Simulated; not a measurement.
Values are calculated unless marked as measured or tabulated.
All-electron atom: Fr in [Rn] 7s1.

Level of theory: scalar-relativistic Kohn-Sham, PBE, spin-polarised, spherical densities, point nucleus; open shells are filled with parallel spins first (spin-orbit coupling, left out, can overturn this in heavy ions); hard spherical wall at 1.5 bohr (a radial shooting solver on a logarithmic mesh with Libxc functionals).

Energy parts (eV):
total: -657173.34
kinetic: 770241.44
electron-nucleus: -1680747.09
Hartree: 265349.24
exchange-correlation: -12016.93

Orbitals (lengths in bohr, moments of r in powers of bohr):
orbital  occ.  eigenvalue (eV)      <r^2>       <r^4>
1s up       1        -101175.5  0.0003051   2.616e-07
1s down     1        -101175.1  0.0003051   2.616e-07
2s up       1        -18323.18   0.004596  0.00003686
2s down     1        -18322.94   0.004596  0.00003686
2p up       3        -15444.15   0.004009  0.00003200
2p down     3        -15443.91   0.004009  0.00003200
3s up       1        -4362.554    0.02952    0.001313
3s down     1        -4362.299    0.02952    0.001313
3p up       3        -3552.096    0.03111    0.001515
3p down     3        -3551.837    0.03111    0.001515
3d up       5        -2788.556    0.02585    0.001168
3d down     5        -2788.305    0.02585    0.001168
4s up       1        -909.3035     0.1399     0.02822
4s down     1        -908.9468     0.1399     0.02821
4p up       3        -646.2180     0.1629     0.03915
4p down     3        -645.8449     0.1628     0.03913
4d up       5        -361.3632     0.1828     0.05274
4d down     5        -360.9649     0.1828     0.05272
4f up       7         -52.1573     0.2048     0.07969
4f down     7         -51.7447     0.2047     0.07959
5s up       1         -64.2615     0.6412      0.5418
5s down     1         -63.7065     0.6410      0.5414
5p up       3          11.2899     0.7470      0.7139
5p down     3          11.8674     0.7467      0.7135
5d up       5         104.3228     0.8480      0.8993
5d down     5         104.9236     0.8478      0.8990
6s up       1         241.6988     0.9861       1.288
6s down     1         242.2298     0.9858       1.287
6p up       3         314.9603     0.9611       1.268
6p down     3         315.4711     0.9605       1.266
6d up       0         408.9820     0.9170       1.208
6d down     0         409.5389     0.9161       1.206
7s up       1         704.7512     0.9240       1.247
7s down     0         706.1707     0.9241       1.247
7p up       0         791.7501     0.9068       1.221
7p down     0         793.1111     0.9077       1.223

The highest occupied level is 7s up at 704.75 eV. The configuration is held as typed, so some empty levels lie below it. Spin moment in Bohr magnetons: 1.

The run behind this needed 0.34 s of wall time on one thread (processor not recorded).
